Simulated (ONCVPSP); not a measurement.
**Building the ONCV potential for Li (Z = 3) (PBE, scalar-relativistic).**

lithium (Li), optimised norm-conserving Vanderbilt (ONCV), made with ONCVPSP 4.0.1 (PBE, scalar-relativistic). Core [He], reference 2s0.75 2p0.25. Waves: 2s: rc 2.25 bohr, ncon 3, nbas 6, qcut 3.4 1/bohr, local; 2p: rc 4.00 bohr, ncon 4, nbas 8, qcut 2.2 1/bohr, 2 projectors, debl 1.5 Ha; d scattering state at 0.12 Ha: rc 3.35 bohr, ncon 4, nbas 7, qcut 2.4 1/bohr, 2 projectors, debl 1.4 Ha. Local part: the s channel. Core correction: polynomial model core, fcfact 0.7.

All-electron outer shells of the reference configuration (PBE, scalar-relativistic, ld1.x):

| shell | level (eV) | outermost node (bohr) | outermost maximum (bohr) |
| --- | --- | --- | --- |
| 1s | -52.25 | – | 0.36 |
| 2s | -3.01 | 0.83 | 3.12 |
| 2p | -1.22 | – | 3.81 |

**Question.** Does the generator finish with these settings?

**Answer.** Yes, a potential is produced and its reference levels are reproduced.

**Question.** Estimate the cutoffs (Ha) at which the residual kinetic energy of the hardest occupied pseudo-wave falls to 1 and 0.1 mHa per electron.

**Answer.** 2.4 Ha and 3.7 Ha. The cutoffs count occupied waves only; projector 2 of the p channel, the hardest unoccupied one, needs 15 Ha at the loose tolerance.

**Question.** Does the potential have ghost states?

**Answer.** No bound ghost flagged; no localised positive-energy state flagged.

**Question.** Which valence shell sets the plane-wave cutoff?

**Answer.** 2s: 2 Ha for 1 mHa per electron, against 1 Ha for 2p.

**Question.** Tests: 2s1 2p0; 2s0.5 2p0; 2s0 2p1. Which has the largest error in its energy relative to the reference configuration, and how large is it?

**Answer.** 2s0 2p1, with -6.5 meV (all-electron minus pseudo) on +1.34 eV.

Run time: the ONCVPSP run behind this took 2.8 s on one thread (processor not recorded).
